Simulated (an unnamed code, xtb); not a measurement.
## C6H6F2: which of two isomers lies lower

Structure I: `FC1=C[C@@H](F)CC=C1`, a singlet. Structure II: `FC1(F)C=CC=CC1`, a singlet. Both are isolated molecules in the gas phase, relaxed with B3LYP/def2-SVP; the shapes shown needn't be the lowest conformers.

I (Å):

```yaml
atoms:
  - { symbol: C, position_ang: [-1.2171, 0.8618, 0.5641] }
  - { symbol: C, position_ang: [-0.7925, 1.2984, 1.7615] }
  - { symbol: C, position_ang: [0.6805, 1.4803, 1.9861] }
  - { symbol: C, position_ang: [1.4517, 1.7801, 0.6996] }
  - { symbol: C, position_ang: [0.9397, 1.0627, -0.5175] }
  - { symbol: C, position_ang: [-0.3400, 0.6548, -0.5829] }
  - { symbol: F, position_ang: [-2.5116, 0.5896, 0.3482] }
  - { symbol: F, position_ang: [1.1959, 0.3061, 2.5596] }
  - { symbol: H, position_ang: [-1.4914, 1.3991, 2.5939] }
  - { symbol: H, position_ang: [0.8675, 2.2809, 2.7207] }
  - { symbol: H, position_ang: [2.5160, 1.5588, 0.8797] }
  - { symbol: H, position_ang: [1.3953, 2.8695, 0.5041] }
  - { symbol: H, position_ang: [1.6112, 0.9282, -1.3701] }
  - { symbol: H, position_ang: [-0.7628, 0.1730, -1.4673] }
```

II (Å):

```json
{"atom": "C", "x (Å)": "0.6598", "y (Å)": "1.8951", "z (Å)": "-0.2477"}
{"atom": "C", "x (Å)": "0.6445", "y (Å)": "2.5820", "z (Å)": "1.0865"}
{"atom": "C", "x (Å)": "0.0509", "y (Å)": "1.9973", "z (Å)": "2.1430"}
{"atom": "C", "x (Å)": "-0.5147", "y (Å)": "0.6484", "z (Å)": "2.0602"}
{"atom": "C", "x (Å)": "-0.3131", "y (Å)": "-0.1134", "z (Å)": "0.9696"}
{"atom": "C", "x (Å)": "0.5256", "y (Å)": "0.3778", "z (Å)": "-0.1767"}
{"atom": "F", "x (Å)": "-0.3675", "y (Å)": "2.4058", "z (Å)": "-1.0120"}
{"atom": "F", "x (Å)": "1.8079", "y (Å)": "2.2141", "z (Å)": "-0.9253"}
{"atom": "H", "x (Å)": "1.0574", "y (Å)": "3.5930", "z (Å)": "1.1200"}
{"atom": "H", "x (Å)": "-0.0184", "y (Å)": "2.5327", "z (Å)": "3.0943"}
{"atom": "H", "x (Å)": "-1.0859", "y (Å)": "0.2665", "z (Å)": "2.9100"}
{"atom": "H", "x (Å)": "-0.7029", "y (Å)": "-1.1338", "z (Å)": "0.9178"}
{"atom": "H", "x (Å)": "1.5460", "y (Å)": "-0.0385", "z (Å)": "-0.0779"}
{"atom": "H", "x (Å)": "0.1404", "y (Å)": "0.0310", "z (Å)": "-1.1487"}
```

Runs give these differences E(II) − E(I): GFN2-xTB −6.6 kJ/mol; HF/STO-3G −12.8 kJ/mol (at GFN2-xTB geometries); r2SCAN-D4/def2-SVP −30.3 kJ/mol (at GFN2-xTB geometries).

Q: Estimate E(II) − E(I) at the level CCSD(T)/def2-SVP + ΔMP2/def2-TZVPP.

A: Calculated at CCSD(T)/def2-SVP + ΔMP2/def2-TZVPP: E(II) − E(I) = −32.7 kJ/mol, so structure II lies lower.

How the difference moves with the method:

| level | geometry | E(II) − E(I) (kJ/mol) | departure from the last row (kJ/mol) | job, with rough time for the two |
| --- | --- | --- | --- | --- |
| GFN2-xTB | GFN2-xTB | −6.6 | +26.0 | optimisation |
| HF/STO-3G | GFN2-xTB | −12.8 | +19.8 | single point, 2.3 s |
| r2SCAN-D4/def2-SVP | GFN2-xTB | −30.3 | +2.4 | single point, 16 s |
| B3LYP/def2-SVP | B3LYP/def2-SVP | −31.6 | +1.0 | optimisation, 5.2 min |
| HF/def2-SVP | B3LYP/def2-SVP | −39.8 | −7.1 | part of the CCSD(T) run |
| MP2/def2-SVP | B3LYP/def2-SVP | −37.8 | −5.1 | part of the CCSD(T) run |
| CCSD(T)/def2-SVP | B3LYP/def2-SVP | −38.4 | −5.7 | single point |
| CCSD(T)/def2-SVP + ΔMP2/def2-TZVPP | B3LYP/def2-SVP | −32.7 |  | single point, 6.2 min |

As drawn, both hold the same kinds of bond in the same numbers.

None of the levels shown reverses the order. The largest departure from CCSD(T)/def2-SVP + ΔMP2/def2-TZVPP is that of GFN2-xTB, 26.0 kJ/mol. The last row adds to CCSD(T) the change of the MP2 difference between the two basis sets, here +5.7 kJ/mol.

With thermal terms from frequencies at re-optimised GFN2-xTB minima (ideal gas, soft modes damped towards free rotors, one conformer each, 298.15 K, 1 atm): the zero-point term adds −1.4 kJ/mol; ΔH is −34.1 and ΔG −33.5 kJ/mol.

The correlated steps freeze 8 core orbitals. Mirror images aren't counted in ΔG. Codes used: unnamed code, xtb 6.7.1; the last row on 2 threads of AMD EPYC (Zen 3) on a shared host.
